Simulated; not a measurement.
Results of a calculation; reference values are marked as such.
Valence configurations of the plutonium ion Pu2+ (all share [Rn]). Level of theory: Dirac Kohn-Sham, BLYP, spin-unpolarised, spherical densities, point nucleus; open shells fill j = l - 1/2 first (a radial shooting solver on a logarithmic mesh with Libxc functionals). Energies are relative to 5f6; eigenvalues in eV.

valence      E (eV)  e(5f5/2)  e(6d3/2)  e(7p1/2)  e(7s1/2)
5f6           0.000   -15.132         -         -         -
5f4 6d2       7.608   -22.018   -15.870         -         -
5f3 6d2 7s1  15.617   -27.698   -18.302         -   -17.510
5f5 7p1       6.229   -20.991         -   -12.575         -
5f5.5 7p0.5   2.586   -17.975         -   -11.787         -
5f3 6d3      15.048   -25.824   -17.060         -         -
5f4.5 7p1.5  11.031   -24.143         -   -13.328         -
5f5 7s1       2.070   -20.084         -         -   -16.222
5f5 6d1       2.677   -18.424   -14.668         -         -
5f4 6d1 7s1   7.565   -23.792   -17.053         -   -16.895

NIST lists [Rn] 5f6 as the ground configuration; this level of theory agrees among the configurations tried. The energies are those of spherical spin-averaged densities, not of single terms.

Run times: 10 timed runs behind this took 0.28 to 0.3 s of wall time each (median 0.29 s), on one thread (processor not recorded).
